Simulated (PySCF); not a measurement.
Two species compared at the same levels of theory.

First species: Tetrahydropyran-4-one, C5H8O2.
SMILES: `O=C1CCOCC1`

Second species: Allyl acetate, C5H8O2.
SMILES with atom numbers: `[CH2:1]=[CH:2][CH2:3][O:4][C:5]([CH3:6])=[O:7]` (hydrogens: H8, H9 on C1; H10 on C2; H11, H12 on C3; H13, H14, H15 on C6)

Levels: B97-2/pcSseg-2 for HOMO energy, LUMO energy and HOMO–LUMO gap. Geometries: PBE0-D3(BJ)/def2-TZVP. All species are isolated and taken at one optimised geometry, non-relativistic unless stated; the electronic structure was computed with PySCF and density fitting.

Dipoles, sizes and rotational constants follow the conformer. The torsions of the flexible species, by atom-mapped SMILES:
- `[CH2:1]=[CH:2][CH2:3][O:4][C:5]([CH3:6])=[O:7]`: C1–C2–C3–O4 120°, C2–C3–O4–C5 -90°, C3–O4–C5–C6 178°

The conformers of `O=C1CCOCC1` aren't listed.

Values for the first species:

| Property | Result |
| --- | --- |
| HOMO energy | -6.93 eV |
| LUMO energy | -0.74 eV |
| HOMO–LUMO gap | 6.19 eV |

Task: Estimate the same properties for the second species, and the change in each.

Result: 
| property | first | second | second less first |
| --- | --- | --- | --- |
| HOMO energy | -6.93 eV | -7.49 eV | -0.56 eV |
| LUMO energy | -0.74 eV | -0.20 eV | +0.54 eV |
| HOMO–LUMO gap | 6.19 eV | 7.29 eV | +1.10 eV |

On the first:  Geometry: PBE0-D3(BJ)/def2-TZVP, one conformer, isolated molecule.

On the second:  Geometry: PBE0-D3(BJ)/def2-TZVP, one conformer, isolated molecule.

Timing: of two timed runs behind this (B97-2/pcSseg-2 NMR shielding; inputs of 15 atoms), the shorter took 49 s of wall time and the longer 61 s, on one thread of Arm Neoverse V2 or Intel Xeon Platinum 8375C. The hosts were shared with other jobs, which can slow a run.
